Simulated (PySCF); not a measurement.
Isomers of C5H7F3O, one GFN2-xTB conformer each. Single-point energies are computed at B3LYP/def2-SVPD (PySCF, gas phase, no added dispersion term), electronic only.

Question: Rank them by B3LYP/def2-SVPD energy, lowest first (kcal/mol).
A. `[CH3:1][O:2][CH2:3][CH2:4][C:5]([F:6])=[C:7]([F:8])[F:9]` with C1–O2–C3–C4 -179°, O2–C3–C4–C5 64°, C3–C4–C5–F6 68°
B. `[F:1][CH:2]([F:3])[C@@H:4]1[CH2:5][O:6][C@@H:7]([F:8])[CH2:9]1` with F1–C2–C4–C5 56°, C2–C4–C5–O6 -138°, C4–C5–O6–C7 -7°, C5–O6–C7–F8 -90°, O6–C7–C9–C4 -36°
C. `[CH2:1]=[CH:2][CH2:3][O:4][C:5]([F:6])([F:7])[CH2:8][F:9]` with C1–C2–C3–O4 135°, C2–C3–O4–C5 179°, C3–O4–C5–F6 57°, O4–C5–C8–F9 -179°
D. `[F:1][CH:2]([F:3])[C@@H:4]1[CH2:5][O:6][C@H:7]([F:8])[CH2:9]1` with F1–C2–C4–C5 -179°, C2–C4–C5–O6 -110°, C4–C5–O6–C7 13°, C5–O6–C7–F8 88°, O6–C7–C9–C4 34°
E. `[CH3:1]/[CH:2]=[CH:3]/[O:4][C:5]([F:6])([F:7])[CH2:8][F:9]` with C2–C3–O4–C5 9°, C3–O4–C5–F6 -170°, O4–C5–C8–F9 -174°
F. `[CH3:1][O:2][C:3]1([C:4]([F:5])([F:6])[F:7])[CH2:8][CH2:9]1` with C1–O2–C3–C4 70°

Answer: D (0.0), B (0.4), C (19.6), E (20.9), F (25.3), A (36.9).

As drawn, the highest has a C=C bond outside aromatic rings, which the lowest lacks. Neighbours under 2.5 kcal/mol apart (FC(F)[C@@H]1CO[C@H](F)C1 and FC(F)[C@@H]1CO[C@@H](F)C1; C=CCOC(F)(F)CF and C/C=C/OC(F)(F)CF) can change places with a better method, another conformer or zero-point energy. FC(F)[C@@H]1CO[C@H](F)C1 and FC(F)[C@@H]1CO[C@@H](F)C1 are stereoisomers, 0.4 kcal/mol apart in the conformers taken. GFN2-xTB itself gives, in the same order: 0.0, 1.4, 31.2, 27.5, 26.0, 39.3. Both levels put the same isomer lowest; measured from each level's own lowest isomer, the values differ by up to 11.6 kcal/mol (C=CCOC(F)(F)CF: 31.2 against 19.6).

Which frontier levels, dipoles and rotational constants go with these structures?

```
                   SMILES  HOMO (eV, B3LYP/def2-SVPD)  LUMO (eV)  dipole (D)       A, B, C (MHz)
 FC(F)[C@@H]1CO[C@H](F)C1                       -8.47       0.16        2.44    2701, 1189, 1050
FC(F)[C@@H]1CO[C@@H](F)C1                       -8.32       0.25        2.11  3511, 951.3, 933.9
           C=CCOC(F)(F)CF                       -7.92      -0.55        3.05  4225, 742.4, 728.2
         C/C=C/OC(F)(F)CF                       -7.14      -0.13        3.68  2690, 992.8, 863.3
        COC1(C(F)(F)F)CC1                       -7.81       0.43        2.36    2077, 1673, 1257
           COCCC(F)=C(F)F                       -7.01       0.11        2.92  2338, 942.9, 839.1
```

Cost: 6 timed runs behind this (TDDFT B3LYP/def2-SVPD; inputs of 16 atoms) took 1.7 to 1.9 min of wall time each (median 1.8 min), on one thread of Arm Neoverse N1 (where recorded). Some hosts were shared, so the times are rough.
